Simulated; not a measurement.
Results of a calculation; reference values are marked as such.
All-electron atom: Rn IV in [Hg] 6p3.

Code: a radial shooting solver on a logarithmic mesh with Libxc functionals. Model: scalar-relativistic Kohn-Sham, PBEsol, spin-polarised, spherical densities, finite nucleus; open shells are filled with parallel spins first (spin-orbit coupling, left out, can overturn this in heavy ions); Fermi nuclear charge, rms radius 5.6915 fm.

Energy parts (eV):
part                       energy
total                  -640532.52
kinetic                 733891.50
electron-nucleus      -1604132.16
Hartree                 240932.36
exchange-correlation    -11224.21

Orbitals (lengths in bohr, moments of r in powers of bohr):
1s up: occ. 1; eigenvalue (eV) -98550.85; <r^2> 0.0003155
1s down: occ. 1; eigenvalue (eV) -98550.77; <r^2> 0.0003155
2s up: occ. 1; eigenvalue (eV) -17974.03; <r^2> 0.004755
2s down: occ. 1; eigenvalue (eV) -17973.99; <r^2> 0.004755
2p up: occ. 3; eigenvalue (eV) -15255.13; <r^2> 0.004120
2p down: occ. 3; eigenvalue (eV) -15255.07; <r^2> 0.004120
3s up: occ. 1; eigenvalue (eV) -4431.957; <r^2> 0.03050
3s down: occ. 1; eigenvalue (eV) -4431.905; <r^2> 0.03050
3p up: occ. 3; eigenvalue (eV) -3662.746; <r^2> 0.03197
3p down: occ. 3; eigenvalue (eV) -3662.688; <r^2> 0.03197
3d up: occ. 5; eigenvalue (eV) -2923.509; <r^2> 0.02652
3d down: occ. 5; eigenvalue (eV) -2923.456; <r^2> 0.02652
4s up: occ. 1; eigenvalue (eV) -1080.096; <r^2> 0.1436
4s down: occ. 1; eigenvalue (eV) -1080.012; <r^2> 0.1436
4p up: occ. 3; eigenvalue (eV) -828.0969; <r^2> 0.1655
4p down: occ. 3; eigenvalue (eV) -828.0071; <r^2> 0.1655
4d up: occ. 5; eigenvalue (eV) -550.6795; <r^2> 0.1833
4d down: occ. 5; eigenvalue (eV) -550.5794; <r^2> 0.1832
4f up: occ. 7; eigenvalue (eV) -248.2412; <r^2> 0.1962
4f down: occ. 7; eigenvalue (eV) -248.1317; <r^2> 0.1962
5s up: occ. 1; eigenvalue (eV) -232.8174; <r^2> 0.6608
5s down: occ. 1; eigenvalue (eV) -232.5869; <r^2> 0.6606
5p up: occ. 3; eigenvalue (eV) -159.0878; <r^2> 0.8514
5p down: occ. 3; eigenvalue (eV) -158.8479; <r^2> 0.8492
5d up: occ. 5; eigenvalue (eV) -77.5026; <r^2> 1.317
5d down: occ. 5; eigenvalue (eV) -76.9955; <r^2> 1.294
6s up: occ. 1; eigenvalue (eV) -51.9306; <r^2> 3.530
6s down: occ. 1; eigenvalue (eV) -49.6360; <r^2> 3.469
6p up: occ. 3; eigenvalue (eV) -35.6886; <r^2> 5.157
6p down: occ. 0; eigenvalue (eV) -33.0233; <r^2> 5.210

The highest occupied level is 6p up at -35.689 eV. Summed over all electrons, <r^2> = 48.36 bohr^2, which gives a Langevin (diamagnetic) susceptibility term of -38.3 x 10^-6 cm^3/mol. The spin density at the nucleus is -28.26 e/bohr^3 (1s -2.09, 2s 0.64, 3s 0.61, 4s 0.20, 5s 1.16, 6s -28.78). The electron density at the nucleus is 4.088e+06 e/bohr^3 (large components only).

Timing: the calculation behind this took 0.28 s of wall time on one thread (processor not recorded).
